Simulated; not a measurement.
`N#[C][Ge]([F])([F])[Cl]` + HCl → `N#[C][Ge]([F])([Cl])[Cl]` + H–F at 298.15 K and 1 bar (ligand exchange at a Ge–F bond).

Isolated molecules relaxed with PBE0-D4/def2-TZVP; ΔE leaves out vibrations. CCSD(T)/CBS is the MP2 limit (def2-TZVPP, def2-QZVPP) plus CCSD(T) − MP2 in def2-TZVPP, frozen cores. This one scheme is used for every species. For Ge outer-core shells are correlated without core-valence functions, which leaves a few kJ/mol of doubt a bond. Scalar relativity is left out up to krypton.

```csv
species,CCSD(T)/CBS energy (Eh),H − E (kJ/mol),S (J/(mol·K))
`N#[C][Ge]([F])([F])[Cl]`,-2828.32527,59.9,362.4
HCl,-460.38127,26.6,186.8
`N#[C][Ge]([F])([Cl])[Cl]`,-3188.31577,58.2,373.7
H–F,-100.39570,33.5,173.6
```

H − E and S are ideal-gas, rigid-rotor, harmonic terms from PBE0-D4/def2-TZVP. 1 Eh = 2625.50 kJ/mol, R = 8.31446 J/(mol·K).

By hand: ΔE, ΔH, ΔS and ΔG.

ΔE = (-3188.31577) + (-100.39570) − (-2828.32527) − (-460.38127) = -0.00493 Eh = -12.9 kJ/mol. Δ(H − E) = 58.2 + 33.5 − 59.9 − 26.6 = 5.2, so ΔH = -7.7 kJ/mol. ΔS = 373.7 + 173.6 − 362.4 − 186.8 = -1.9 J/(mol·K). ΔG = -7.7 − 298.15 × (-1.9)/1000 = -7.1 kJ/mol.

By hand: the equilibrium constant, and the temperature at which ΔG would vanish if ΔH and ΔS stayed fixed.

log₁₀ K = −ΔG/(RT ln 10) = 1.2. ΔG = 0 at ΔH/ΔS = 4053 K, far beyond where these terms or the molecules hold.

The number of gas molecules stays the same, so ΔS is small and ΔH decides. A doubt of 5 kJ/mol in ΔE shifts log₁₀ K by 0.9 here. These are equilibria of isolated gas molecules and say nothing of rates. Largest T1 diagnostic: 0.013 (customary marks: 0.02 for closed shells, 0.045 for open ones).

Wall times of runs on species here (2 to 6 atoms): CCSD(T)/def2-QZVPP single point (2 runs), 0.75 to 0.95 s each on 2 threads; PBE0-D4/def2-TZVP relaxation (4 runs), 0.65 to 29 s each on 2 to 4 threads; MP2/def2-QZVPP single point (2 runs), 9.5 to 21 s each on 4 threads; PBE0-D4/def2-TZVP vibrational analysis (4 runs), 1.2 s to 2.1 min each on 2 to 4 threads. The processor was Intel Xeon 6975P-C (where recorded). Some hosts were shared, so the times are rough. The program was a development build.
